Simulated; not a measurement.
Ra4+, 84 electrons, occupied as [Hg] 6p4. All-electron calculation, Dirac Kohn-Sham, BLYP, spin-unpolarised, spherical densities, finite nucleus; open shells are shared between the two j in proportion to 2j + 1; Fermi nuclear charge, rms radius 5.7211 fm. Program: a radial shooting solver on a logarithmic mesh with Libxc functionals.

Normalised radial functions P(r) = r R(r) (large component), r in bohr:

r	5p3/2	6p3/2
0.001865	0.0076	0.0032
0.002507	0.0130	0.0054
0.003371	0.0219	0.0090
0.004496	0.0358	0.0148
0.006044	0.0585	0.0242
0.008126	0.0931	0.0385
0.01093	0.1430	0.0591
0.01469	0.2093	0.0865
0.01975	0.2857	0.1180
0.02655	0.3512	0.1450
0.0357	0.3639	0.1501
0.048	0.2666	0.1094
0.06453	0.0232	0.0084
0.08676	-0.3065	-0.1277
0.1166	-0.5103	-0.2100
0.1556	-0.3327	-0.1324
0.2092	0.2418	0.1078
0.2812	0.7199	0.2948
0.3781	0.4744	0.1623
0.5083	-0.4412	-0.2325
0.6834	-1.2077	-0.4535
0.9189	-1.2002	-0.1645
1.235	-0.6734	0.4325
1.661	-0.2208	0.8237
2.233	-0.0393	0.7461
3.002	-0.0033	0.3978
4.036	-0.0001	0.1206
5.427	0.0000	0.0176

5p3/2: eigenvalue -186.12 eV, 3 radial nodes at r = 0.0660, 0.187, 0.446 bohr, <r> = 0.848 bohr, 90 % of the charge inside 1.21 bohr. 6p3/2: eigenvalue -47.955 eV, 4 radial nodes at r = 0.0658, 0.186, 0.431, 1.00 bohr, <r> = 2.00 bohr, 90 % of the charge inside 2.84 bohr.

The calculation behind this took 0.19 s of wall time on one thread (processor not recorded).
